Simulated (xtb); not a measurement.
C$_{8}$H$_{9}$, charge +1, singlet, at a GFN2-xTB geometry (a state made from the parent by changing its charge), atoms displaced at random by about 0.02 Å a coordinate; xtb with GFN2-xTB.

xtb was given this input:
```
$ xtb mol.xyz --gfn 2 --chrg 1 --opt sloppy --json

# file mol.xyz
17

C     -2.84556451     0.04669078     0.00873490
C     -1.45758520     0.02899306     0.02502912
C     -0.78735006    -1.11700328    -0.49005015
C      0.59266706    -1.16179932    -0.45038974
C      1.33971960    -0.06107090    -0.01958749
C      2.78767114    -0.03375239     0.00008681
C      0.65453989     1.10598482     0.47715523
C     -0.73746574     1.12825889     0.51530660
H     -3.41028107    -0.82235339    -0.28871614
H     -3.38364223     0.91291126     0.38332332
H     -1.30950384    -2.00655927    -0.83380547
H      1.11306358    -1.98212885    -0.87558311
H      3.20469801    -1.02616729    -0.33271881
H      3.21283234     0.29475789     0.93155855
H      3.15952554     0.71969742    -0.75350361
H      1.23456116     1.93872115     0.84726281
H     -1.21319254     2.04884563     0.85295479
```

The log (banner, timings and long lists left out):

```
   ID    Z sym.   atoms
    1    6 C      1-8
    2    1 H      9-17

           -------------------------------------------------
          |                Calculation Setup                |
           -------------------------------------------------

           -------------------------------------------------
          |                 G F N 2 - x T B                 |
           -------------------------------------------------

          ...................................................
          :                      SETUP                      :
          :.................................................:
          :  # basis functions                  41          :
          :  # atomic orbitals                  41          :
          :  # shells                           25          :
          :  # electrons                        40          :
          :  max. iterations                   250          :
          :  Hamiltonian                  GFN2-xTB          :
          :  restarted?                      false          :
          :  GBSA solvation                  false          :
          :  PC potential                    false          :
          :  electronic temp.          300.0000000     K    :
          :  accuracy                    1.0000000          :
          :  -> integral cutoff          0.2500000E+02      :
          :  -> integral neglect         0.1000000E-07      :
          :  -> SCF convergence          0.1000000E-05 Eh   :
          :  -> wf. convergence          0.1000000E-03 e    :
          :  Broyden damping             0.4000000          :
          :  net charge                          1          :
          :  unpaired electrons                  0          :
          ...................................................

 iter      E             dE          RMSdq      gap      omega  full diag
   1    -21.5702715 -0.215703E+02  0.530E+00    2.31       0.0  T
   2    -21.5825342 -0.122627E-01  0.309E+00    1.55       1.0  T
   3    -21.4979004  0.846338E-01  0.277E+00    2.73       1.0  T
   4    -21.6047507 -0.106850E+00  0.545E-01    1.92       1.0  T
   5    -21.6081927 -0.344194E-02  0.257E-01    1.90       1.0  T
   6    -21.6091507 -0.958005E-03  0.680E-02    1.88       1.0  T
   7    -21.6091315  0.191411E-04  0.562E-02    1.89       1.0  T
   8    -21.6091648 -0.332299E-04  0.270E-02    1.89       1.0  T
   9    -21.6091730 -0.827766E-05  0.294E-03    1.88       8.2  T
[...]
         :: total energy             -21.216856386633 Eh    ::
 * total energy  :   -21.2168564 Eh     change       -0.6574012E-09 Eh
 * total energy  :   -21.2239677 Eh     change       -0.7111305E-02 Eh
 * total energy  :   -21.2251373 Eh     change       -0.1169572E-02 Eh
 * total energy  :   -21.2253178 Eh     change       -0.1805267E-03 Eh
 * total energy  :   -21.2253484 Eh     change       -0.3058028E-04 Eh
   *** GEOMETRY OPTIMIZATION CONVERGED AFTER 5 ITERATIONS ***
         :: total energy             -21.225348372356 Eh    ::
[...]
 Mol. α(0) /au        :         85.430362

Wiberg/Mayer (AO) data.
largest (>0.10) Wiberg bond orders for each atom

 ---------------------------------------------------------------------------
     #   Z sym  total        # sym  WBO       # sym  WBO       # sym  WBO
 ---------------------------------------------------------------------------
     1   6 C    3.837 --     2 C    1.618    10 H    0.964     9 H    0.964
     2   6 C    3.990 --     1 C    1.618     3 C    1.157     8 C    1.155
     3   6 C    3.968 --     4 C    1.604     2 C    1.157    11 H    0.959
     4   6 C    3.984 --     3 C    1.604     5 C    1.283    12 H    0.958
     5   6 C    3.945 --     4 C    1.283     7 C    1.274     6 C    1.111
     6   6 C    3.962 --     5 C    1.111    13 H    0.974    14 H    0.921
                            15 H    0.895
     7   6 C    3.984 --     8 C    1.614     5 C    1.274    16 H    0.959
     8   6 C    3.970 --     7 C    1.614     2 C    1.155    17 H    0.959
     9   1 H    0.983 --     1 C    0.964
    10   1 H    0.983 --     1 C    0.964
    11   1 H    0.989 --     3 C    0.959
    12   1 H    0.990 --     4 C    0.958
    13   1 H    0.990 --     6 C    0.974
    14   1 H    0.973 --     6 C    0.921
    15   1 H    0.964 --     6 C    0.895
    16   1 H    0.990 --     7 C    0.959
    17   1 H    0.989 --     8 C    0.959
 ---------------------------------------------------------------------------

Topologies differ in total number of bonds
Writing topology from bond orders to xtbtopo.mol

molecular dipole:
                 x           y           z       tot (Debye)
 q only:       -0.225       0.069      -0.006
   full:       -0.304       0.089      -0.006       0.806
molecular quadrupole (traceless):
                xx          xy          yy          xz          yz          zz
 q only:       18.214       0.440      -5.320      -0.336       3.933     -12.894
  q+dip:       19.824       0.666      -3.983      -0.343       6.157     -15.840
   full:       17.800       0.641      -5.100      -0.331       3.945     -12.701

optimized geometry written to: xtbopt.xyz

           -------------------------------------------------
          | TOTAL ENERGY              -21.225348372356 Eh   |
          | GRADIENT NORM               0.001292655828 Eh/α |
          | HOMO-LUMO GAP               2.036113470131 eV   |
           -------------------------------------------------

normal termination of xtb
```
